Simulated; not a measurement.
The gradient vanishes at this geometry of BeHF (point group C∞v).

```xyz
3

Be     0.0180     0.0000    -0.0011
H      1.3411     0.0000    -0.0860
F     -1.3591     0.0000     0.0872
```
Charge 0, spin multiplicity 1.

Task: A frequency calculation with frozen-core MP2/def2-TZVP, restricted as run follows. What does it show?

Result: Minimum. Modes (cm⁻¹): 595, 595, 1175, 2232. Frozen core orbitals: 1, fewer than the noble-gas cores hold.
